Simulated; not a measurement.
Results of a calculation; reference values are marked as such.
Orbital eigenvalues (eV) of the radium ion Ra23+, [Kr] 4d10 4f14 5s2 5p3, of relativity; Dirac values are averaged over j with weights 2j + 1. Spin-unpolarised spherical Kohn-Sham, PBE, point nucleus unless stated (finite: rms radius 5.7211 fm), a radial shooting solver on a logarithmic mesh with Libxc functionals. A level marked "c x" has the speed of light scaled by that factor and shares open shells by 2j + 1; other Dirac levels either fill j = l - 1/2 first or share by 2j + 1.

shell  non-rel.
1s       -92123
2s       -16266
2p       -15730
3s      -4424.0
3p      -4165.0
3d      -3682.0
4s      -1466.5
4p      -1348.8
4d      -1130.2
4f      -829.47
5s      -667.44
5p      -618.84

Give the values at the level "Dirac, c x 1.25".

Answer. 
shell  Dirac, c x 1.25  change of magnitude (%)
1s              -99345                    +7.84
2s              -18213                   +11.97
2p              -16414                    +4.35
3s             -4921.9                   +11.25
3p             -4363.0                    +4.75
3d             -3671.9                    -0.28
4s             -1600.8                    +9.16
4p             -1400.7                    +3.85
4d             -1127.9                    -0.20
4f             -814.59                    -1.79
5s             -707.09                    +5.94
5p             -633.83                    +2.42

Run times: of two timed runs behind this, the shorter needed 0.15 s of wall time and the longer 0.2 s, on one thread (processor not recorded).
